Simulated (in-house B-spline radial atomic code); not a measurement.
Whole-atom quantities along the 84-electron series, configuration [Xe] 4f14 5d10 5f4 6s2. Computed with an all-electron radial atomic-structure program (B-spline basis): non-relativistic Hartree-Fock, average of the configuration, point nuclei.

For ions that NIST doesn't list, the configuration is carried over from the isoelectronic series.

This level leaves out relativity, spin-orbit splitting included, which matters for heavy ions.

```csv
ion,Z,E/Z² (Eh),Σ<r²> (bohr²),n(0)/Z³ (bohr⁻³),Lamb diamagnetic shielding (ppm),repulsion over attraction
Ds26+,110,-3.22,13.312,0.72644,14563.6,0.1366
Rg27+,111,-3.2292,12.859,0.72667,14722.8,0.13571
Cn28+,112,-3.2382,12.43,0.72689,14882.1,0.13483
Fl30+,114,-3.256,11.64,0.72733,15200.4,0.13309
Mc31+,115,-3.2647,11.274,0.72755,15359.6,0.13223
Lv32+,116,-3.2733,10.927,0.72776,15518.7,0.13138
Ts33+,117,-3.2818,10.597,0.72797,15677.8,0.13054
Og34+,118,-3.2902,10.283,0.72818,15836.9,0.1297
```

Question: With what power of Z does the column «Σ<r²> (bohr²)» change over this range?

Answer: A fit of the logarithm of its size against log Z from Z = 110 to 118 has slope -3.68. Unscreened non-relativistic hydrogenic orbitals would give -2.

Time and hardware: 8 timed runs behind this took 0.08 to 0.13 s of wall time each (median 0.09 s), on one thread (processor not recorded).
